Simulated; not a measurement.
C8H24N4Ti, SMILES [N]([Ti]([N](C)C)([N](C)C)[N](C)C)(C)C, multiplicity 1. Atoms are numbered in the order given.

```xyz
37

Ti     0.0000     0.0000     0.0000
N     -0.6658    -1.4230     1.1013
C      0.1343    -1.8015     2.2458
C     -1.9069    -2.1496     0.9880
N     -1.4230     0.6658    -1.1013
C     -1.8015    -0.1343    -2.2458
C     -2.1496     1.9069    -0.9880
N      0.6658     1.4230     1.1013
C     -0.1343     1.8015     2.2458
C      1.9069     2.1496     0.9880
N      1.4230    -0.6658    -1.1013
C      2.1496    -1.9069    -0.9880
C      1.8015     0.1343    -2.2458
H      1.0522    -1.1775     2.3028
H     -0.4172    -1.6723     3.2113
H      0.4591    -2.8714     2.2016
H     -2.5609    -2.0105     1.8861
H     -2.4799    -1.8089     0.1028
H     -1.7419    -3.2516     0.8858
H     -1.1775    -1.0522    -2.3028
H     -2.8714    -0.4591    -2.2016
H     -1.6723     0.4172    -3.2113
H     -2.0105     2.5609    -1.8861
H     -3.2516     1.7419    -0.8858
H     -1.8089     2.4799    -0.1028
H      0.4172     1.6723     3.2113
H     -1.0522     1.1775     2.3028
H     -0.4591     2.8714     2.2016
H      2.5609     2.0105     1.8861
H      1.7419     3.2516     0.8858
H      2.4799     1.8089     0.1028
H      3.2516    -1.7419    -0.8858
H      1.8089    -2.4799    -0.1028
H      2.0105    -2.5609    -1.8861
H      1.6723    -0.4172    -3.2113
H      2.8714     0.4591    -2.2016
H      1.1775     1.0522    -2.3028
```

Geometry optimised at PBE-D3(BJ)/def2-SVP. The spin state was assumed, not searched. Other conformers were not sampled.

Calculation: PBE-D3(BJ)/def2-SVP run with an electronic-structure code.

Each state was relaxed at this level (stationary points, no frequency check), unrestricted for open shells, gas phase, no zero-point terms. λ is the four-point inner reorganisation energy.

| quantity | at the neutral's geometry (eV) | adiabatic (eV) | at the other state's geometry (eV) | relaxation of that state (meV) | relaxation of the neutral (meV) | λ (meV) |
|---|---|---|---|---|---|---|
| ionisation energy | 6.55 | 6.28 | 6.01 | 267 | 277 | 544 |
| T1 energy | 3.19 | 2.22 | 1.25 | 963 | 972 | 1935 |
